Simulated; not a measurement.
Reactions of BH$_{3}$O$_{2}$S, SMILES `OB(O)S`.

Calculated with an electronic-structure code (gas phase, PBE0-D4/def2-TZVP geometries, no zero-point term in ΔE). CCSD(T)/CBS adds triple-zeta CCSD(T) − MP2 to the extrapolated MP2 energy (def2 sets, frozen cores). This one scheme is used for every species. Elements past krypton have def2 core potentials. For Se, Sn outer-core shells are correlated without core-valence functions, which leaves a few kJ/mol of doubt a bond. Scalar relativity is left out up to krypton. One conformer a species, not always the lowest.

Task: Order these by ΔE at CCSD(T)/CBS, lowest first. (An estimate is asked.)
A. `OB(O)S` + `Cc1cccs1` → `OB(O)c1cccs1` + CH₃SH
B. `OB(O)S` + `CO[SiH2][Se]C` → `COB(O)O` + `C[Se][SiH2]S`
C. `OB(O)S` + dimethyl selenide → `OBS` + `C[Se]CO`
D. `OB(O)S` + `CC[Se]C=N` → `CC[Se]B(O)O` + `N=CS`
E. `OB(O)S` + `C=CCOC(F)(F)F` → `C=CCOB(O)O` + `FC(F)(F)S`
F. `OB(O)S` + `CS[S][SnH3]` → `CSSB(O)O` + `[SH][SnH3]`

Result: B (-9.8 kcal/mol), E (-5.9 kcal/mol), F (-2.5 kcal/mol), D (+0.7 kcal/mol), A (+10.5 kcal/mol), C (+46.9 kcal/mol).

Largest T1 diagnostic: 0.014, for `N=CS`.

Wall times of runs on species here: PBE0-D4/def2-TZVP vibrational analysis (10 runs), 7.5 s to 4 min each. They ran on 2 to 4 threads of various Arm Neoverse and Intel Xeon processors (where recorded). Some shared hosts; development build.
